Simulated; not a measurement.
Valence configurations of At IV. All-electron calculation, Dirac Kohn-Sham, LDA (Slater exchange, Perdew-Wang correlation), spin-unpolarised, spherical densities, finite nucleus; open shells are shared between the two j in proportion to 2j + 1; Fermi nuclear charge, rms radius 5.5391 fm. Program: a radial shooting solver on a logarithmic mesh with Libxc functionals. Energies are relative to [Hg] 6p2; eigenvalues in eV.

valence                     E (eV)  e(4f5/2)  e(4f7/2)  e(5d3/2)  e(5d5/2)  e(6p1/2)
[Hg] 6p2                     0.000   -228.23   -221.73   -72.015   -68.025   -35.795
[Xe] 4f14 5d10 6s1 6p3      14.735   -229.96   -223.46   -73.568   -69.557   -36.657
[Xe] 4f14 5d9.5 6s2 6p2.5   18.766   -231.81   -225.30   -74.654   -70.590   -36.800
[Xe] 4f14 5d10 6p4          29.690   -231.66   -225.16   -75.083   -71.052   -37.487
[Xe] 4f14 5d9.5 6s1 6p3.5   33.876   -233.51   -227.01   -76.176   -72.092   -37.637
[Xe] 4f13.5 5d10 6p4.5      128.93   -242.77   -236.18   -78.882   -74.677   -38.627
[Xe] 4f14 5d9.5 6p4.5       49.203   -235.19   -228.68   -77.664   -73.560   -38.446
[Xe] 4f14 5d10 6s1.5 6p2.5   7.340   -229.10   -222.60   -72.796   -68.796   -36.230
[Xe] 4f14 5d9 6s2 6p3       38.387   -235.39   -228.89   -77.279   -73.141   -37.784
[Xe] 4f13 5d10 6p5          233.24   -254.03   -247.35   -82.726   -78.345   -39.760

NIST lists [Hg] 6p2 as the ground configuration; this level of theory agrees among the configurations tried. The energies are those of spherical spin-averaged densities, not of single terms.

Cost: 10 timed runs behind this took 0.21 to 0.22 s of wall time each (median 0.22 s), on one thread of Arm Neoverse N1. The hosts were shared with other jobs.
